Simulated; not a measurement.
Q: All-electron atom: U5+ in [Rn] 5f1. All-electron calculation, Dirac Kohn-Sham, LDA (Slater exchange, Perdew-Wang correlation), spin-unpolarised, spherical densities, point nucleus; open shells are shared between the two j in proportion to 2j + 1. Program: a radial shooting solver on a logarithmic mesh with Libxc functionals. Some entries of the table are withheld. Estimate them.

orbital,occ.,eigenvalue (eV),<r> (bohr)
1s1/2,2,-115805.6,0.01364
2s1/2,2,-21674.62,0.05652
2p1/2,2,-20902.32,0.04577
2p3/2,4,-17076.58,0.05601
3s1/2,2,-5513.471,(1)
3p1/2,2,(2),0.1383
3p3/2,4,(3),0.1567
3d3/2,4,-3726.084,0.1351
3d5/2,6,-3547.249,0.1405
4s1/2,2,-1446.115,0.3201
4p1/2,2,-1288.376,0.3184
4p3/2,4,-1058.259,0.3551
4d3/2,4,-807.0417,0.3518
4d5/2,6,-764.7345,0.3628
4f5/2,6,-434.3650,(4)
4f7/2,8,-423.3366,(5)
5s1/2,2,-365.2528,0.6663
5p1/2,2,(6),0.6929
5p3/2,4,(7),0.7714
5d3/2,4,-158.7435,0.8606
5d5/2,6,-150.4810,0.8877
6s1/2,2,-98.9097,1.419
6p1/2,2,-79.8680,(8)
6p3/2,4,-69.0662,(9)
5f5/2,0.428571,-55.7583,1.252
5f7/2,0.571429,-54.6801,1.274

A: 
(1) 3s1/2 <r> (bohr): 0.1472
(2) 3p1/2 eigenvalue (eV): -5162.779
(3) 3p3/2 eigenvalue (eV): -4281.389
(4) 4f5/2 <r> (bohr): 0.3520
(5) 4f7/2 <r> (bohr): 0.3574
(6) 5p1/2 eigenvalue (eV): -303.8561
(7) 5p3/2 eigenvalue (eV): -248.7803
(8) 6p1/2 <r> (bohr): 1.551
(9) 6p3/2 <r> (bohr): 1.729

The run behind this took 0.22 s on one thread (processor not recorded).
